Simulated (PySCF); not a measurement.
## Ionisation energy of Th(56+) by level of theory

Th(56+) [Ar] 3d10 4s2 4p4 (3P) → Th(57+) [Ar] 3d10 4s2 4p3 (4S), as a difference of total energies. All numbers are calculated (PySCF 2.14, the non-relativistic Hamiltonian (point nucleus), in an uncontracted even-tempered set (17 s from 7.7 bohr⁻², ratio 2.5; 11 p from 10 bohr⁻², ratio 2.5; 8 d from 18 bohr⁻², ratio 2.5; 4 f from 51 bohr⁻², ratio 2.7; 4 g from 76 bohr⁻², ratio 2.7)). Correlated levels: outer shells: [Ne] frozen; virtual orbitals above 40 to 60 times the deepest correlated orbital energy dropped. The calculations carry no spin-orbit coupling.

| method | ionisation energy (eV) |
| --- | --- |
| UHF | 3439.6 |
| LDA | 3444.4 |
| PBE | 3443.5 |
| PBE0 | 3443.0 |
| r2SCAN | 3442.4 |
| r2SCANh | 3442.3 |
| revPBE | 3443.1 |
| MP2 (outer shells) | 3441.1 |
| SCS-MP2 (outer shells) | 3441.0 |

Spin-orbit coupling is strong in these open shells (close to jj coupling). The scalar numbers leave it out and a first-order estimate fails, so it can dominate the gap to the real levels.

The gap to the reference is mostly relativistic.

For comparison: 3522 ± 5 eV (theoretical estimate listed by NIST; NIST Atomic Spectra Database, ionization energies).
